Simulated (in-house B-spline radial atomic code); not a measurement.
Orbital energies and mean radii along the 42-electron series, configuration 1s2 2s2 2p6 3s2 3p6 3d10 4s2 4p6 4d3/2(4) 4d5/2(2). The effective charge is n√(-2ε), a non-relativistic measure. Computed with an all-electron radial atomic-structure program (B-spline basis): Dirac-Hartree-Fock, jj configuration that fills j = l - 1/2 first, finite nuclei.

```json
{"ion": "Pt36+", "Z": "78", "energy of 3d5/2 (Eh)": "-134.11", "mean radius of 3d5/2 (bohr)": "0.17027", "energy of 4p1/2 (Eh)": "-72.083", "mean radius of 4p1/2 (bohr)": "0.38176", "energy of 4d3/2 (Eh)": "-60.642", "mean radius of 4d3/2 (bohr)": "0.39626", "energy of 3p3/2 (Eh)": "-153.45", "mean radius of 3p3/2 (bohr)": "0.18982", "effective charge of 3d5/2": "49.133"}
{"ion": "Au37+", "Z": "79", "energy of 3d5/2 (Eh)": "-139.66", "mean radius of 3d5/2 (bohr)": "0.16751", "energy of 4p1/2 (Eh)": "-75.471", "mean radius of 4p1/2 (bohr)": "0.37406", "energy of 4d3/2 (Eh)": "-63.557", "mean radius of 4d3/2 (bohr)": "0.38831", "energy of 3p3/2 (Eh)": "-159.5", "mean radius of 3p3/2 (bohr)": "0.18678", "effective charge of 3d5/2": "50.139"}
{"ion": "Hg38+", "Z": "80", "energy of 3d5/2 (Eh)": "-145.33", "mean radius of 3d5/2 (bohr)": "0.16484", "energy of 4p1/2 (Eh)": "-78.945", "mean radius of 4p1/2 (bohr)": "0.36663", "energy of 4d3/2 (Eh)": "-66.539", "mean radius of 4d3/2 (bohr)": "0.38066", "energy of 3p3/2 (Eh)": "-165.68", "mean radius of 3p3/2 (bohr)": "0.18383", "effective charge of 3d5/2": "51.146"}
{"ion": "Tl39+", "Z": "81", "energy of 3d5/2 (Eh)": "-151.1", "mean radius of 3d5/2 (bohr)": "0.16225", "energy of 4p1/2 (Eh)": "-82.506", "mean radius of 4p1/2 (bohr)": "0.35944", "energy of 4d3/2 (Eh)": "-69.588", "mean radius of 4d3/2 (bohr)": "0.3733", "energy of 3p3/2 (Eh)": "-171.97", "mean radius of 3p3/2 (bohr)": "0.18097", "effective charge of 3d5/2": "52.152"}
{"ion": "Pb40+", "Z": "82", "energy of 3d5/2 (Eh)": "?", "mean radius of 3d5/2 (bohr)": "?", "energy of 4p1/2 (Eh)": "?", "mean radius of 4p1/2 (bohr)": "?", "energy of 4d3/2 (Eh)": "?", "mean radius of 4d3/2 (bohr)": "?", "energy of 3p3/2 (Eh)": "?", "mean radius of 3p3/2 (bohr)": "?", "effective charge of 3d5/2": "?"}
{"ion": "Bi41+", "Z": "83", "energy of 3d5/2 (Eh)": "?", "mean radius of 3d5/2 (bohr)": "?", "energy of 4p1/2 (Eh)": "?", "mean radius of 4p1/2 (bohr)": "?", "energy of 4d3/2 (Eh)": "?", "mean radius of 4d3/2 (bohr)": "?", "energy of 3p3/2 (Eh)": "?", "mean radius of 3p3/2 (bohr)": "?", "effective charge of 3d5/2": "?"}
{"ion": "Po42+", "Z": "84", "energy of 3d5/2 (Eh)": "-169.08", "mean radius of 3d5/2 (bohr)": "0.15493", "energy of 4p1/2 (Eh)": "-93.72", "mean radius of 4p1/2 (bohr)": "0.33921", "energy of 4d3/2 (Eh)": "-79.139", "mean radius of 4d3/2 (bohr)": "0.35281", "energy of 3p3/2 (Eh)": "-191.59", "mean radius of 3p3/2 (bohr)": "0.17286", "effective charge of 3d5/2": "55.168"}
{"ion": "At43+", "Z": "85", "energy of 3d5/2 (Eh)": "-175.3", "mean radius of 3d5/2 (bohr)": "0.15264", "energy of 4p1/2 (Eh)": "-97.64", "mean radius of 4p1/2 (bohr)": "0.33288", "energy of 4d3/2 (Eh)": "-82.458", "mean radius of 4d3/2 (bohr)": "0.34645", "energy of 3p3/2 (Eh)": "-198.38", "mean radius of 3p3/2 (bohr)": "0.1703", "effective charge of 3d5/2": "56.173"}
```

Problem. Fill in the row of Pb40+.

Solution. energy of 3d5/2 (Eh): -156.98; mean radius of 3d5/2 (bohr): 0.15973; energy of 4p1/2 (Eh): -86.155; mean radius of 4p1/2 (bohr): 0.35248; energy of 4d3/2 (Eh): -72.704; mean radius of 4d3/2 (bohr): 0.36622; energy of 3p3/2 (Eh): -178.39; mean radius of 3p3/2 (bohr): 0.17819; effective charge of 3d5/2: 53.158.

Problem. Fill in the row of Bi41+.

Solution. energy of 3d5/2 (Eh): -162.98; mean radius of 3d5/2 (bohr): 0.1573; energy of 4p1/2 (Eh): -89.893; mean radius of 4p1/2 (bohr): 0.34574; energy of 4d3/2 (Eh): -75.888; mean radius of 4d3/2 (bohr): 0.35939; energy of 3p3/2 (Eh): -184.93; mean radius of 3p3/2 (bohr): 0.17549; effective charge of 3d5/2: 54.163.

Problem. How does the screening of 3d5/2 change?

Solution. Z less the effective charge goes from 28.87 at Z = 78 to 28.83 at Z = 85; as the effective charge is taken from the energy by the non-relativistic formula, relativistic binding enters this too.

Time and hardware: 8 timed runs behind this needed 0.36 to 0.61 s of wall time each (median 0.53 s), on one thread (processor not recorded).
